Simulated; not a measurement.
Reactions of `CS[SiH2]BCl`.

Calculated with an electronic-structure code (gas phase, PBE0-D4/def2-TZVP geometries, no zero-point term in ΔE). CCSD(T)/CBS is the MP2 limit (def2-TZVPP, def2-QZVPP) plus CCSD(T) − MP2 in def2-TZVPP, frozen cores. This one scheme is used for every species. Functionals use def2-TZVPP. For Se outer-core shells are correlated without core-valence functions, which leaves a few kJ/mol of doubt a bond. Scalar relativity is left out up to krypton. One conformer a species, not always the lowest. Close contacts that the SMILES don't draw, and that count in the energies: O···B 1.66 Å in `BC(O)O`; O···B 1.70 Å in `BC(O)OBCl`.

```json
{"reaction": "`CS[SiH2]BCl` + `CCN` → `C[SiH2]BCl` + `CSCN`", "B2PLYP (eV)": "0.49", "ωB97X-V (eV)": "0.50", "CCSD(T)/CBS(def2) (eV)": "0.52"}
{"reaction": "`CS[SiH2]BCl` + `BC(O)O` → `BC(O)OBCl` + `CS[SiH3]`", "B2PLYP (eV)": "-1.59", "ωB97X-V (eV)": "-1.52", "CCSD(T)/CBS(def2) (eV)": "-1.50"}
{"reaction": "`CS[SiH2]BCl` + CH₃OH → `COBCl` + `CS[SiH3]`", "B2PLYP (eV)": "-1.82", "ωB97X-V (eV)": "-1.73", "CCSD(T)/CBS(def2) (eV)": "-1.70"}
{"reaction": "`CS[SiH2]BCl` + `N=C(N)[SiH2]N` → `CS[SiH2][SiH2]N` + `N=C(N)BCl`", "B2PLYP (eV)": "-0.30", "ωB97X-V (eV)": "-0.30", "CCSD(T)/CBS(def2) (eV)": "-0.31"}
{"reaction": "`CS[SiH2]BCl` + H₂Se → `ClB[SeH]` + `CS[SiH3]`", "B2PLYP (eV)": "-1.04", "ωB97X-V (eV)": "-0.95", "CCSD(T)/CBS(def2) (eV)": "-0.99"}
{"reaction": "`CS[SiH2]BCl` + `C[SeH]` → `C[Se]BCl` + `CS[SiH3]`", "B2PLYP (eV)": "-1.09", "ωB97X-V (eV)": "-1.00", "CCSD(T)/CBS(def2) (eV)": "-1.06"}
{"reaction": "`CS[SiH2]BCl` + `CB(C)[SiH3]` → `[SiH3][SiH2]BCl` + `CSB(C)C`", "B2PLYP (eV)": "-0.75", "ωB97X-V (eV)": "-0.71", "CCSD(T)/CBS(def2) (eV)": "-0.73"}
{"reaction": "`CS[SiH2]BCl` + `N=C=O` → `O=C=NBCl` + `CS[SiH3]`", "B2PLYP (eV)": "-1.41", "ωB97X-V (eV)": "-1.30", "CCSD(T)/CBS(def2) (eV)": "-1.28"}
{"reaction": "`CS[SiH2]BCl` + `[CH3][AlH][CH3]` → `C[CH2][AlH][CH3]` + `S[SiH2]BCl`", "B2PLYP (eV)": "0.04", "ωB97X-V (eV)": "0.06", "CCSD(T)/CBS(def2) (eV)": "0.05"}
```

Largest T1 diagnostic: 0.018, for `N=C=O`.

Wall times of runs on species here (3 to 14 atoms): PBE0-D4/def2-TZVPP single point (24 runs), 0.56 to 6.5 s each on 2 to 4 threads, plus one NVIDIA H100 GPU for one of the runs; MP2/def2-QZVPP single point (21 runs), 6.5 to 43 s each on 2 to 4 threads, plus one NVIDIA H100 GPU for one of the runs; PBE0-D4/def2-TZVP relaxation (24 runs), 3.7 s to 2.2 min each on 2 to 4 threads, plus one NVIDIA H100 GPU for one of the runs; PBE0-D4/def2-TZVP vibrational analysis (21 runs), 4.5 s to 5.2 min each on 2 to 4 threads. They ran on various AMD EPYC, Arm Neoverse and Intel Xeon processors (where recorded). Some hosts and some GPUs were shared, and the program was a development build.
